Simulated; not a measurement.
Gas-phase electronic energies from the program, PBE0-D4/def2-TZVP geometries. CBS: MP2 limit from def2 TZ/QZ plus the TZ coupled-cluster correction, frozen cores. This one scheme is used for every species. Functionals use def2-TZVPP. One conformer a species, not always the lowest.

Reaction (substitution at a C–C bond): `C=CC(=N)F` + `[OH][AlH][OH]` → `C=C[O][AlH][OH]` + `N=CF`

```csv
species,r2SCAN-D4 energy (Eh)
`C=CC(=N)F`,-271.26248
`[OH][AlH][OH]`,-394.77073
`C=C[O][AlH][OH]`,-472.13595
`N=CF`,-193.87200
```

**Question.** Work out ΔE.

**Answer.** ΔE = (-472.13595) + (-193.87200) − (-271.26248) − (-394.77073) = 0.02526 Eh = +0.69 eV. CCSD(T)/CBS gives +0.71 eV.

Largest T1 diagnostic among the species: 0.013.

In def2-TZVPP, CCSD(T) changes the Hartree–Fock value by +0.11 eV (the triples alone add +0.02 eV) and MP2 changes it by +0.16 eV.

Wall times of runs on species here: CCSD(T)/def2-TZVPP single point (4 runs), 2.7 s to 1.8 min each. They ran on 2 to 4 threads of various AMD EPYC, Arm Neoverse and Intel Xeon processors. Shared hosts; development build.
